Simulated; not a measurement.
Values are calculated unless marked as measured or tabulated.
At II, 84 electrons, occupied as [Hg] 6p4. Code: a radial shooting solver on a logarithmic mesh with Libxc functionals. Model: scalar-relativistic Kohn-Sham, LDA (Slater exchange, Perdew-Zunger correlation), spin-polarised, spherical densities, finite nucleus; open shells are filled with parallel spins first (spin-orbit coupling, left out, can overturn this in heavy ions); Fermi nuclear charge, rms radius 5.5391 fm.

Unscreened Slater integrals over Kohn-Sham orbitals (eV). They are taken over the spin-up orbitals.

integral    value
F0(6p,6p)  9.9693
F2(6p,6p)  5.4119
F0(6p,6s)  11.051
G1(6p,6s)  6.7799
F0(6p,5d)  12.302
F2(6p,5d)  3.8568
G1(6p,5d)  1.3488
G3(6p,5d)  1.1874
F0(6s,6s)  12.757
F0(6s,5d)  15.111
G2(6s,5d)  2.9409
F0(5d,5d)  21.833
F2(5d,5d)  11.481
F4(5d,5d)  7.7208

Derived for the open shells (J is the average intra-shell exchange parameter used in DFT+U). 6p: J = F2/5 = 1.082 eV.

Time and hardware: the calculation behind this took 0.43 s of wall time on one thread of Intel Xeon Platinum 8259CL. The host was shared, so the time is rough.
